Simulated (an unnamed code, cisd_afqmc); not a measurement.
System: HSiO, charge 0, doublet. HSiO (SMILES O=[SiH], doublet).
B3LYP-D3(BJ)/def2-TZVP minimum from the unnamed code:
```xyz
3

Si    -0.0147    -0.5041    -0.0112
O     -0.1485     1.0191     0.0164
H      1.3936    -1.0954     0.0249
```
Charge 0, spin multiplicity 2.

Atomisation energy term by term, kcal/mol (programs: unnamed code, cisd_afqmc). Open shells are spin-unrestricted; no spin-orbit coupling. Correlated methods leave the cores frozen. Rows without X2C or -DK are non-relativistic. AFQMC is phaseless with a CISD trial state; ± is one standard error, without the phaseless bias. Outlying blocks are dropped, and bars are widened where a walk drifts. Over all cases where full CI ran beside it in this data, AFQMC minus full CI had a median of +0.1 mEh and passed +0.4 mEh in a tenth of the cases. CBS(X,Y): correlation extrapolated as X^-3, Hartree-Fock from the larger set (Q,5: extrapolated as (X+1)exp(-9√X)). A bracket is a step between two methods taken in the basis named. '+ core + X2C': CCSD(T) terms for core correlation (cc-pwCVTZ, 1s frozen past Ne) and scalar relativity (cc-pVTZ-DK). For partners of very few electrons the exact lower level stands in for a higher one.

| term | basis | kcal/mol |
|---|---|---|
| Hartree-Fock | CBS(cc-pV(Q+d)Z,cc-pV(5+d)Z) | 130.27 |
| CCSD correlation | CBS(cc-pV(Q+d)Z,cc-pV(5+d)Z) | 78.15 |
| (T) | CBS(cc-pV(Q+d)Z,cc-pV(5+d)Z) | 8.34 |
| CCSDT(Q) - CCSD(T) | cc-pV(T+d)Z | 0.75 |
| CCSDTQ - CCSDT(Q) | cc-pV(D+d)Z | -0.28 |
| core correlation | cc-pwCVTZ | 0.31 |
| scalar relativity | X2C, cc-pVTZ-DK | -0.56 |
| minus zero-point energy | B3LYP-D3(BJ)/def2-TZVP, harmonic | -5.29 |
| sum: D0 |  | 211.7 |

The step beyond CCSD(T) by other levels: CCSDTQ in cc-pV(D+d)Z 1.06; AFQMC/CISD in cc-pV(D+d)Z 0.13 ± 0.26; CCSDT(Q) in cc-pV(D+d)Z 1.34; AFQMC/CISD in cc-pV(T+d)Z -0.11 ± 0.26 kcal/mol.
